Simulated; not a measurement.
Ds I, configuration [Rn] 5f14 6d9 7s1 (a chosen configuration; the ground configuration is not known). All-electron calculation, scalar-relativistic Kohn-Sham, LDA (Slater exchange, VWN5 correlation), spin-polarised, spherical densities, point nucleus; open shells are filled with parallel spins first (spin-orbit coupling, left out, can overturn this in heavy ions); hard spherical wall at 15 bohr. Program: a radial shooting solver on a logarithmic mesh with Libxc functionals.

Normalised radial functions P(r) = r R(r), r in bohr:

r            7s up    7p up
0.0008867   0.0446   0.0010
0.001231    0.0512   0.0016
0.001709    0.0573   0.0026
0.002372    0.0618   0.0043
0.003319    0.0629   0.0070
0.004608    0.0578   0.0111
0.006397    0.0436   0.0171
0.00888     0.0176   0.0254
0.01243    -0.0207   0.0358
0.01725    -0.0619   0.0452
0.02395    -0.0881   0.0480
0.03351    -0.0711   0.0348
0.04652     0.0036  0.0000
0.06457     0.0985  -0.0458
0.08964     0.1125  -0.0641
0.1254     -0.0254  -0.0124
0.1741     -0.1649   0.0726
0.2417     -0.0550   0.0689
0.3356      0.2003  -0.0588
0.4696      0.1277  -0.1206
0.6518     -0.2486   0.0298
0.9049     -0.3011   0.1936
1.256       0.1472   0.1271
1.758       0.6170  -0.1400
2.44        0.6994  -0.3933
3.387       0.4782  -0.5042
4.74        0.2041  -0.4467
6.58        0.0529  -0.2903
9.134       0.0072  -0.1360
12.68       0.0004  -0.0362

7s up: eigenvalue -8.758 eV, 6 radial nodes at r = 0.0105, 0.0460, 0.120, 0.259, 0.527, 1.15 bohr, <r> = 2.61 bohr, 90 % of the charge inside 3.85 bohr. 7p up (empty): eigenvalue -1.129 eV, 5 radial nodes at r = 0.0465, 0.131, 0.294, 0.622, 1.50 bohr, <r> = 4.57 bohr, 90 % of the charge inside 7.11 bohr.

The run behind this took 0.55 s of wall time on one thread (processor not recorded).
